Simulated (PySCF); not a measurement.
Record of a relaxation.

Ta(C5H4Me)2(OH)2, C12H16O2Ta (doublet state).
Bonds: Ta1–C2, Ta1–C4, Ta1–C5, Ta1–C6, Ta1–C7, Ta1–C15, Ta1–C17, Ta1–C18, Ta1–C19, Ta1–C20, Ta1–O28, Ta1–O30, C2–C3, C2–C4, C2–C7, C4–C5, C5–C6, C6–C7, C15–C16, C15–C17, C15–C20, C17–C18, C18–C19, C19–C20. Hydrogens: H8, H9, H10 on C3; H11 on C4; H12 on C5; H13 on C6; H14 on C7; H21, H22, H23 on C16; H24 on C17; H25 on C18; H26 on C19; H27 on C20; H29 on O28; H31 on O30.

Computed by this run: PBE0-D3(BJ)/def2-SVP geometry optimisation, gas phase, def2 core potentials past Kr (PySCF); unrestricted, density fitting, grid level 1; the optimiser is geomeTRIC in internal coordinates, started from a GFN1-xTB structure with every atom displaced at random (about 0.03 Å). 6 of its 23 geometries are shown. The frame can shift and turn from step to step; on so coarse a grid that alone can change the energy by a few meV, and forces under 0.02 eV/Å are noise.

Step 0: E = -18320.4815 eV, largest atomic force 8.616 eV/Å
```
atom  x, y, z in Å  |  force x, y, z in eV/Å
Ta1     0.447   -0.076    0.031   -0.922   3.166  -0.974
C2     -0.424    1.176    1.835    3.436   3.253   1.640
C3     -0.497    2.682    1.885    4.822  -0.468   3.357
C4     -1.351    0.345    1.406   -8.261  -1.882  -1.567
C5     -1.051   -1.028    1.579    2.109   1.818   1.189
C6      0.225   -0.970    2.183   -1.078   0.616   0.548
C7      0.668    0.348    2.318   -3.059  -0.505  -0.474
H8      0.580    3.118    1.609   -2.249  -0.822   0.337
H9     -0.663    3.028    2.989    0.054  -0.525  -1.731
H10    -1.211    3.084    1.278   -2.309   1.248  -1.964
H11    -2.456    0.645    1.105    2.492  -0.329   0.287
H12    -1.634   -1.883    1.457   -1.098  -1.427  -0.481
H13     0.737   -1.819    2.443    1.666  -2.203   0.699
H14     1.529    0.707    2.749    2.331   0.727   0.847
C15    -0.259   -1.219   -1.889   -1.086   2.687   0.089
C16    -0.034   -2.619   -2.038   -0.114  -1.186  -3.848
C17    -1.404   -0.515   -1.424   -1.930  -1.853   0.317
C18    -1.252    0.873   -1.494    3.662  -2.975  -1.690
C19     0.041    1.063   -2.050   -1.540   4.695  -0.098
C20     0.590   -0.143   -2.255    4.407  -3.393  -2.390
H21     0.914   -2.942   -1.741    1.974  -0.421   0.933
H22    -0.092   -2.990   -3.144   -0.022   0.839   1.353
H23    -0.758   -3.192   -1.565   -1.700  -1.328   1.398
H24    -2.336   -1.032   -1.121    0.473   0.300   0.100
H25    -1.919    1.572   -1.272   -3.035   3.223   1.182
H26     0.451    2.094   -2.278   -0.173  -1.451   0.406
H27     1.635   -0.373   -2.646   -1.331   0.633   0.465
O28     1.920    1.350    0.074    0.482  -0.605  -0.146
H29     2.795    0.971   -0.147   -0.569   0.424   0.123
O30     1.879   -1.280   -0.050    2.373  -2.203   0.061
H31     2.768   -0.986    0.168    0.194  -0.055   0.030
```

Step 4: E = -18322.8954 eV, largest atomic force 0.460 eV/Å
```
atom  x, y, z in Å  |  force x, y, z in eV/Å
Ta1     0.439   -0.044    0.027   -0.069   0.454   0.030
C2     -0.442    1.183    1.909   -0.107  -0.076  -0.058
C3     -0.427    2.676    1.893   -0.091   0.014  -0.071
C4     -1.479    0.309    1.474    0.097   0.037   0.032
C5     -1.075   -1.038    1.701   -0.009  -0.054   0.032
C6      0.197   -1.003    2.313   -0.032  -0.013  -0.046
C7      0.594    0.346    2.426    0.016  -0.059   0.048
H8      0.551    3.040    1.546    0.003   0.001   0.038
H9     -0.627    3.086    2.897    0.040  -0.002   0.004
H10    -1.197    3.074    1.215    0.009  -0.014   0.009
H11    -2.433    0.622    1.053    0.003   0.017  -0.016
H12    -1.653   -1.934    1.480    0.003   0.001  -0.026
H13     0.800   -1.874    2.556    0.034   0.004   0.027
H14     1.549    0.706    2.802    0.025  -0.024  -0.014
C15    -0.269   -1.177   -1.977    0.048  -0.212  -0.094
C16    -0.031   -2.646   -2.133   -0.023   0.138   0.118
C17    -1.427   -0.536   -1.471   -0.022   0.034   0.000
C18    -1.247    0.875   -1.557   -0.057  -0.024   0.004
C19     0.019    1.116   -2.117    0.051  -0.083  -0.052
C20     0.636   -0.139   -2.362   -0.074   0.082   0.092
H21     0.969   -2.905   -1.754    0.010  -0.010  -0.036
H22    -0.101   -2.942   -3.191    0.005  -0.030  -0.009
H23    -0.770   -3.225   -1.561   -0.013  -0.016  -0.031
H24    -2.310   -1.047   -1.090   -0.001   0.004   0.004
H25    -1.959    1.637   -1.242    0.015  -0.016   0.016
H26     0.472    2.095   -2.260    0.027  -0.025   0.007
H27     1.643   -0.300   -2.741   -0.008   0.026  -0.026
O28     1.879    1.348    0.069    0.078  -0.043  -0.002
H29     2.770    1.052   -0.150    0.000   0.021  -0.011
O30     1.948   -1.345   -0.006    0.037  -0.124   0.025
H31     2.821   -1.021    0.243    0.006  -0.007   0.004
```

Step 9: E = -18322.9120 eV, largest atomic force 0.054 eV/Å
```
atom  x, y, z in Å  |  force x, y, z in eV/Å
Ta1     0.450   -0.009    0.025   -0.017   0.008  -0.050
C2     -0.454    1.170    1.912   -0.001   0.005   0.004
C3     -0.470    2.663    1.927    0.014  -0.001   0.009
C4     -1.475    0.293    1.452   -0.009  -0.031  -0.003
C5     -1.064   -1.056    1.664    0.004   0.001  -0.006
C6      0.199   -1.017    2.290    0.024   0.016   0.030
C7      0.584    0.332    2.428    0.005  -0.010   0.020
H8      0.502    3.060    1.600   -0.002  -0.002  -0.006
H9     -0.675    3.047    2.940   -0.011   0.000  -0.002
H10    -1.246    3.059    1.256    0.003   0.003   0.001
H11    -2.427    0.607    1.026    0.004   0.008  -0.005
H12    -1.626   -1.953    1.408   -0.003   0.004   0.006
H13     0.815   -1.880    2.534   -0.008  -0.003  -0.019
H14     1.540    0.684    2.811   -0.013   0.015   0.002
C15    -0.261   -1.157   -1.988   -0.020   0.043   0.026
C16    -0.025   -2.623   -2.121    0.013  -0.021  -0.011
C17    -1.420   -0.513   -1.485    0.002  -0.018  -0.004
C18    -1.240    0.897   -1.562   -0.014   0.008   0.008
C19     0.029    1.139   -2.119    0.019   0.018   0.013
C20     0.645   -0.114   -2.362   -0.008  -0.032  -0.024
H21     0.971   -2.882   -1.732   -0.007   0.003   0.002
H22    -0.082   -2.937   -3.176    0.001   0.005  -0.002
H23    -0.775   -3.197   -1.558    0.005   0.003  -0.004
H24    -2.303   -1.025   -1.106    0.002   0.002   0.005
H25    -1.951    1.655   -1.238    0.011  -0.005  -0.011
H26     0.493    2.114   -2.258   -0.010   0.005  -0.004
H27     1.648   -0.265   -2.757    0.006  -0.010   0.016
O28     1.934    1.331    0.079    0.006  -0.013   0.016
H29     2.815    1.018   -0.157    0.001   0.003  -0.001
O30     1.913   -1.373   -0.001    0.001  -0.001  -0.011
H31     2.793   -1.080    0.262    0.001  -0.001   0.004
```

Step 13: E = -18322.9135 eV, largest atomic force 0.036 eV/Å
```
atom  x, y, z in Å  |  force x, y, z in eV/Å
Ta1     0.450   -0.007    0.026   -0.004  -0.034   0.010
C2     -0.467    1.161    1.917    0.005   0.004   0.001
C3     -0.485    2.654    1.939   -0.005   0.000  -0.002
C4     -1.481    0.283    1.443    0.000   0.008   0.003
C5     -1.066   -1.065    1.651    0.003  -0.002  -0.002
C6      0.192   -1.024    2.289   -0.004   0.000  -0.008
C7      0.570    0.325    2.439   -0.004   0.013  -0.006
H8      0.493    3.053    1.631    0.000   0.000   0.003
H9     -0.710    3.033    2.950    0.000   0.000   0.001
H10    -1.249    3.053    1.256    0.000  -0.001  -0.001
H11    -2.429    0.599    1.011   -0.003  -0.007   0.001
H12    -1.625   -1.962    1.390    0.004  -0.003  -0.002
H13     0.809   -1.890    2.524    0.004   0.004   0.009
H14     1.518    0.684    2.834    0.003  -0.005  -0.002
C15    -0.253   -1.145   -1.993    0.005  -0.003  -0.009
C16    -0.015   -2.611   -2.140   -0.005   0.001   0.002
C17    -1.415   -0.503   -1.497   -0.001   0.011   0.000
C18    -1.231    0.907   -1.565    0.007   0.002  -0.003
C19     0.043    1.151   -2.111   -0.007   0.002  -0.001
C20     0.657   -0.104   -2.357    0.005   0.011   0.008
H21     0.975   -2.872   -1.736    0.002  -0.001   0.002
H22    -0.053   -2.910   -3.200    0.002   0.000   0.000
H23    -0.773   -3.192   -1.597   -0.002   0.000   0.001
H24    -2.301   -1.014   -1.123    0.000  -0.001  -0.002
H25    -1.943    1.666   -1.246   -0.004   0.001   0.004
H26     0.504    2.127   -2.247    0.006  -0.002   0.001
H27     1.665   -0.259   -2.738   -0.002   0.002  -0.006
O28     1.944    1.320    0.105    0.000   0.003  -0.002
H29     2.825    1.007   -0.130   -0.001  -0.002  -0.001
O30     1.905   -1.380   -0.004   -0.003  -0.001  -0.002
H31     2.784   -1.094    0.270   -0.002  -0.001   0.004
```

Step 18: E = -18322.9174 eV, largest atomic force 0.040 eV/Å
```
atom  x, y, z in Å  |  force x, y, z in eV/Å
Ta1     0.454   -0.018    0.044    0.000  -0.009   0.036
C2     -0.545    1.108    1.920   -0.001  -0.003  -0.024
C3     -0.595    2.600    1.972    0.001   0.000   0.007
C4     -1.524    0.221    1.388   -0.001  -0.023  -0.018
C5     -1.093   -1.124    1.586   -0.010   0.002   0.017
C6      0.135   -1.072    2.282    0.004   0.007   0.007
C7      0.480    0.279    2.474    0.003  -0.003  -0.003
H8      0.399    3.024    1.768    0.000   0.000  -0.004
H9     -0.922    2.952    2.965    0.000   0.000   0.000
H10    -1.297    3.002    1.228   -0.001   0.001   0.002
H11    -2.460    0.526    0.924    0.000   0.007   0.005
H12    -1.622   -2.027    1.285   -0.006   0.004   0.004
H13     0.756   -1.929    2.533    0.000  -0.001  -0.009
H14     1.409    0.643    2.909   -0.010   0.013   0.006
C15    -0.185   -1.072   -2.040   -0.022   0.030  -0.015
C16     0.035   -2.536   -2.222    0.011  -0.001   0.001
C17    -1.357   -0.428   -1.571    0.010  -0.018   0.016
C18    -1.149    0.980   -1.578   -0.001   0.015   0.008
C19     0.151    1.223   -2.059    0.011   0.004  -0.009
C20     0.756   -0.033   -2.326    0.005  -0.012  -0.003
H21     0.976   -2.838   -1.736   -0.001   0.002  -0.004
H22     0.095   -2.795   -3.291   -0.005   0.000  -0.001
H23    -0.786   -3.116   -1.778    0.005  -0.001   0.001
H24    -2.265   -0.937   -1.252    0.002  -0.004  -0.003
H25    -1.862    1.738   -1.256    0.004  -0.004  -0.006
H26     0.635    2.194   -2.138   -0.007   0.003  -0.001
H27     1.776   -0.189   -2.672    0.001   0.001   0.001
O28     1.972    1.270    0.231    0.006  -0.008  -0.006
H29     2.852    0.947    0.003    0.000   0.001  -0.002
O30     1.878   -1.425    0.025   -0.003   0.000   0.001
H31     2.741   -1.175    0.374    0.003  -0.003  -0.004
```

Step 22: E = -18322.9181 eV, largest atomic force 0.027 eV/Å
```
atom  x, y, z in Å  |  force x, y, z in eV/Å
Ta1     0.455   -0.028    0.064    0.014  -0.015  -0.016
C2     -0.605    1.086    1.908   -0.006   0.006   0.009
C3     -0.674    2.577    1.969    0.000   0.000  -0.004
C4     -1.560    0.191    1.347   -0.001   0.013   0.010
C5     -1.125   -1.150    1.560    0.004   0.004  -0.012
C6      0.083   -1.086    2.292   -0.003   0.006   0.002
C7      0.409    0.268    2.495   -0.005   0.007   0.002
H8      0.322    3.016    1.813    0.000   0.001  -0.001
H9     -1.050    2.917    2.948    0.002   0.001   0.001
H10    -1.347    2.979    1.197   -0.002  -0.001   0.001
H11    -2.487    0.490    0.861    0.000  -0.005  -0.005
H12    -1.639   -2.057    1.247    0.006  -0.004  -0.001
H13     0.706   -1.938    2.557   -0.001   0.000   0.003
H14     1.318    0.644    2.961    0.005  -0.005  -0.004
C15    -0.130   -1.036   -2.065    0.019  -0.010   0.006
C16     0.088   -2.497   -2.272   -0.007   0.000  -0.003
C17    -1.307   -0.392   -1.611   -0.007   0.008  -0.021
C18    -1.087    1.014   -1.584   -0.004  -0.014  -0.003
C19     0.227    1.255   -2.026   -0.004   0.001   0.013
C20     0.829   -0.001   -2.300   -0.008   0.019  -0.001
H21     1.012   -2.813   -1.765    0.002  -0.001  -0.001
H22     0.178   -2.731   -3.345   -0.002  -0.001   0.001
H23    -0.748   -3.083   -1.866    0.001   0.000   0.005
H24    -2.228   -0.901   -1.330    0.000   0.000   0.003
H25    -1.803    1.773   -1.269   -0.002   0.001   0.004
H26     0.720    2.224   -2.073    0.001   0.000   0.001
H27     1.857   -0.160   -2.622    0.001  -0.002   0.003
O28     1.990    1.231    0.309    0.002  -0.004   0.004
H29     2.866    0.895    0.088    0.001   0.000   0.001
O30     1.857   -1.459    0.058   -0.008  -0.010   0.007
H31     2.711   -1.238    0.446    0.001   0.005  -0.004
```

Problem. Summarise the path.

Solution. The energy falls by 56.19 kcal/mol from step 0 to step 22; nine tenths of that is first reached at step 1. It falls at every step. The largest force goes from 8.616 to 0.027 eV/Å. Among the bonds Ta1–C6 changes most, from 2.341 to 2.494 Å; the atoms move by 0.134 Å rms after alignment.

What follows is the cost of the whole optimisation. On Arm Neoverse V1, one thread, shared host, this took 77 min and 2.3 GiB of memory at its peak.
